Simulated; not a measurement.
Compare A (`CC(C)BCl`) with its isomer B (`CBCCCl`).

Isolated molecules relaxed with PBE0-D4/def2-TZVP; ΔE leaves out vibrations. CCSD(T)/CBS adds triple-zeta CCSD(T) − MP2 to the extrapolated MP2 energy (def2 sets, frozen cores). Functionals use def2-TZVPP. Each species was taken in one conformer, which may not be the lowest.

Q: Which isomer does CCSD(T)/CBS put lower? Give the gap. (Estimate.)

A: the program gave: A, by 25.1 kcal/mol.

Q: Give E(B) − E(A) in kcal/mol with BLYP-D4, HF/def2-TZVPP, CCSD(T)/def2-TZVPP, PBE0-D4, LDA (SPW92), CCSD(T)/def2-SVP, ωB97M-V. (Estimate.)

A: Computed: BLYP-D4 23.5, HF/def2-TZVPP 24.0, CCSD(T)/def2-TZVPP 25.9, PBE0-D4 24.3, LDA (SPW92) 24.5, CCSD(T)/def2-SVP 30.9, ωB97M-V 24.5. None reverses the order clearly.

Q: Does the order hold for the free energy at 298.15 K (harmonic terms from PBE0-D4)? (Estimate.)

A: the program gave: Yes: G(B) − G(A) = +23.5 kcal/mol, for one conformer each. Modes under 60 cm⁻¹, often nearly free rotors, make the harmonic entropy too high.

Largest T1 diagnostic: 0.010.

In def2-TZVPP, CCSD(T) changes the Hartree–Fock value by +1.9 kcal/mol (the triples alone add +0.3 kcal/mol) and MP2 changes it by +2.9 kcal/mol. From BLYP to BHLYP (50 % exact exchange), in def2-TZVPP and without D4, E(B) − E(A) moves by +1.4 kcal/mol.

Wall times of runs on species here (13 atoms): BLYP-D4/def2-TZVPP single point (2 runs), 2.1 to 2.5 s each; CCSD(T)/def2-SVP single point (2 runs), 5.5 to 6.5 s each; PBE0-D4/def2-TZVP relaxation (2 runs), 40 to 49 s each; CCSD(T)/def2-TZVPP single point (2 runs), 3 to 3.3 min each. They ran on 4 threads of Arm Neoverse V1 or Arm Neoverse V2. The hosts were shared, and the program was a development build.
